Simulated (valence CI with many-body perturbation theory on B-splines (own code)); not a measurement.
E1 line list for Og86+

Method: configuration interaction combined with many-body perturbation theory (CI+MBPT): four valence electrons over a frozen Dirac-Fock core [Ar] 3d10, a basis of 11 s, 11 p, 10 d, 8 f, 5 g, 2 h functions for each j, with the one-electron correlation potential Σ1, the two-electron term Σ2, the three-electron term Σ3, Breit, model QED; selected CI, second order for the rest, scaled by the run's own slope (own B-spline code, finite nucleus).

No measured spectrum was set against this ion. As an estimate, large intervals hold to a few tenths of a per cent, small ones and those within an open d or f shell to about a per cent. Among the levels kept, up to 260 cm⁻¹ of a level comes from second order outside the variational space, and about a tenth of that is noise between levels of different J, which matters for small intervals. The list stops below the first excitations out of the core. The start configuration was taken from a lighter ion of the sequence.

Lines 1 to 50 of 528 in falling wavelength, among levels below 3475.3 eV, chosen from the strongest by gf and those to the six lowest levels. Wavelengths and rates use the calculated energies. Electric multipoles are in the length gauge with retardation, E1 and E2 with the static RPA response of the core. Weak lines are less certain than strong ones. Lines between different terms over intervals too small for the method are left out, as are lines whose strength nearly cancels. The highest levels of a list are the least certain.

Levels are named by their leading jj configuration (3d3/2^4 stands for four electrons in 3d with j = 3/2), which in mixed levels can hold well under half, so a name can repeat and another be missing. Letters in brackets count levels of one name in rising energy.

```tsv
λ vac (nm)	Upper	Lower	A (s⁻¹)	log gf	Branch %
10.09	(4p1/2^2 4p3/2^2) J=2	(4s^2 4p3/2 4d3/2) J=1	4.04e+07	-3.51	0.0
8.903	(4p1/2^2 4p3/2^2) J=0	(4s^2 4p3/2 4d3/2) J=1	2.47e+08	-3.53	0.0
8.381	(4s 4p1/2^2 4f5/2) J=3	(4s^2 4p1/2 4f7/2) J=4	1.92e+08	-2.85	0.0
7.520	(4s 4p1/2 4d3/2^2) J=2	(4s^2 4d3/2^2) J=2	5.50e+09	-1.63	0.0
7.256	(4s 4p1/2 4p3/2 4d3/2) J=1 [a]	(4s^2 4p3/2 4d3/2) J=0	3.38e+09	-2.10	0.2
7.249	(4s 4p1/2 4p3/2 4d3/2) J=0 [a]	(4s^2 4p3/2 4d3/2) J=1	5.00e+09	-2.40	0.1
7.229	(4s 4p1/2 4p3/2 4d3/2) J=2 [a]	(4s^2 4p3/2 4d3/2) J=1	4.24e+09	-1.78	0.0
7.164	(4s 4p1/2 4p3/2 4d5/2) J=2 [a]	(4s^2 4p3/2 4d5/2) J=1	1.05e+08	-3.39	0.0
7.164	(4s 4p1/2 4p3/2 4d3/2) J=2 [a]	(4s^2 4p3/2 4d3/2) J=3	1.01e+09	-2.41	0.0
7.077	(4s 4p1/2 4p3/2 4d3/2) J=1 [a]	(4s^2 4p3/2 4d3/2) J=2	3.14e+09	-2.15	0.2
6.875	(4s 4p1/2 4p3/2 4d5/2) J=2 [a]	(4s^2 4p3/2 4d5/2) J=3	4.86e+08	-2.76	0.0
6.818	(4s 4p1/2 4p3/2 4d3/2) J=3 [a]	(4s^2 4p3/2 4d3/2) J=2	1.42e+10	-1.16	0.5
6.627	(4p1/2^2 4p3/2 4d3/2) J=2	(4s 4p1/2 4p3/2 4d3/2) J=2 [d]	4.80e+08	-2.80	0.0
6.611	(4s 4p1/2^2 4d3/2) J=1	(4s^2 4p1/2 4d3/2) J=1	6.68e+09	-1.88	3.2
6.558	(4p1/2^2 4p3/2 4d3/2) J=2	(4s 4p1/2 4p3/2 4d3/2) J=1 [d]	1.02e+10	-1.48	0.0
6.492	(4s 4p1/2 4p3/2 4d5/2) J=3 [a]	(4s^2 4p3/2 4d5/2) J=3	3.28e+09	-1.84	0.1
6.485	(4s 4p1/2 4p3/2 4d5/2) J=4 [a]	(4s^2 4p3/2 4d5/2) J=4	9.53e+09	-1.27	1.9
6.332	(4p1/2^2 4p3/2 4d3/2) J=1	(4s 4p1/2 4p3/2 4d3/2) J=0 [b]	8.61e+09	-1.81	0.0
6.332	(4s 4p1/2 4p3/2 4d3/2) J=4	(4s^2 4p3/2 4d3/2) J=3	3.76e+10	-0.69	13.3
6.330	(4s 4p1/2^2 4d3/2) J=2	(4s^2 4p1/2 4d3/2) J=1	3.40e+10	-0.99	14.3
6.327	(4p1/2^2 4p3/2 4d3/2) J=0	(4s 4p1/2 4p3/2 4d3/2) J=1 [d]	1.63e+10	-2.01	0.1
6.310	(4s 4p1/2 4p3/2^2) J=2 [a]	(4s^2 4p3/2^2) J=2	7.19e+09	-1.67	0.1
6.243	(4s 4p1/2 4p3/2 4d5/2) J=2 [b]	(4s^2 4p3/2 4d5/2) J=1	3.04e+09	-2.05	0.0
6.237	(4s 4p1/2 4p3/2 4d5/2) J=3 [b]	(4s^2 4p3/2 4d5/2) J=3	4.14e+09	-1.77	0.0
6.230	(4p1/2^2 4p3/2 4d3/2) J=1	(4s 4p1/2 4p3/2 4d3/2) J=2 [d]	2.37e+09	-2.38	0.0
6.195	(4p1/2^2 4p3/2 4d3/2) J=3	(4s 4p1/2 4p3/2 4d3/2) J=2 [d]	2.48e+10	-1.00	0.1
6.192	(4s 4p1/2 4p3/2 4d5/2) J=2 [a]	(4s^2 4p3/2 4d5/2) J=2	4.01e+09	-1.94	0.0
6.090	(4s 4p1/2 4p3/2 4d5/2) J=4 [b]	(4s^2 4p3/2 4d5/2) J=3	1.27e+10	-1.20	0.1
6.022	(4s 4p1/2 4p3/2 4d5/2) J=2 [b]	(4s^2 4p3/2 4d5/2) J=3	1.36e+08	-3.43	0.0
5.980	(4s 4p1/2 4p3/2 4d3/2) J=2 [b]	(4s^2 4p3/2 4d3/2) J=1	1.23e+10	-1.48	0.0
5.913	(4s 4p1/2 4p3/2 4d5/2) J=1 [b]	(4s^2 4p3/2 4d5/2) J=1	2.39e+09	-2.43	0.0
5.883	(4s 4p1/2 4p3/2 4d5/2) J=3 [c]	(4s^2 4p3/2 4d5/2) J=3	6.67e+08	-2.62	0.0
5.879	(4s 4p1/2 4p3/2 4d5/2) J=3 [a]	(4s^2 4p3/2 4d5/2) J=2	1.31e+10	-1.32	0.3
5.873	(4s 4p1/2 4p3/2 4d5/2) J=5	(4s^2 4p3/2 4d5/2) J=4	4.91e+10	-0.55	88.3
5.864	(4s 4p1/2^2 4f5/2) J=2	(4s^2 4p1/2 4f5/2) J=2	2.05e+10	-1.28	0.8
5.853	(4s 4p1/2 4p3/2 4d3/2) J=2 [b]	(4s^2 4p3/2 4d3/2) J=2	3.89e+10	-1.00	0.1
5.816	(4s 4p1/2 4p3/2 4d3/2) J=3 [b]	(4s^2 4p3/2 4d3/2) J=3	2.33e+09	-2.08	0.0
5.811	(4p1/2^2 4p3/2 4d3/2) J=2	(4s 4p1/2 4p3/2 4d3/2) J=3 [c]	5.34e+08	-2.87	0.0
5.805	(4p1/2^2 4p3/2 4d3/2) J=2	(4s 4p1/2 4p3/2 4d3/2) J=1 [c]	4.80e+08	-2.92	0.0
5.784	(4s 4p1/2 4p3/2 4d3/2) J=1 [b]	(4s^2 4p3/2 4d3/2) J=1	1.15e+09	-2.76	0.0
5.779	(4s 4p1/2 4p3/2 4d3/2) J=1 [b]	(4s^2 4p3/2 4d3/2) J=0	3.73e+10	-1.25	0.1
5.775	(4p1/2^2 4p3/2 4d3/2) J=2	(4s 4p1/2 4p3/2 4d3/2) J=2 [c]	1.31e+10	-1.48	0.1
5.766	(4s 4p1/2 4p3/2^2) J=3	(4s^2 4p3/2^2) J=2	5.08e+10	-0.75	0.4
5.764	(4s 4p1/2 4p3/2 4d5/2) J=4 [c]	(4s^2 4p3/2 4d5/2) J=3	3.93e+10	-0.75	0.1
5.760	(4s 4p1/2^2 4f5/2) J=3	(4s^2 4p1/2 4f5/2) J=2	6.32e+10	-0.66	2.8
5.756	(4s 4p1/2^2 4p3/2) J=2	(4s^2 4p1/2 4p3/2) J=2	4.52e+10	-0.95	47.4
5.737	(4s 4p1/2 4p3/2 4d3/2) J=3 [b]	(4s^2 4p3/2 4d3/2) J=2	2.72e+10	-1.03	0.0
5.708	(4s 4p1/2^2 4d5/2) J=3	(4s^2 4p1/2 4d5/2) J=3	4.43e+10	-0.82	1.5
5.696	(4s 4p1/2 4p3/2 4d3/2) J=2 [c]	(4s^2 4p3/2 4d3/2) J=1	2.93e+10	-1.15	0.0
5.687	(4p1/2^2 4p3/2 4d3/2) J=2	(4s 4p1/2 4p3/2 4d3/2) J=1 [b]	1.23e+10	-1.53	0.1
```

Timing: the run behind this took 67 s of wall time on one thread of AMD EPYC 9R45 (Zen 5). The host was shared, so the time is rough.
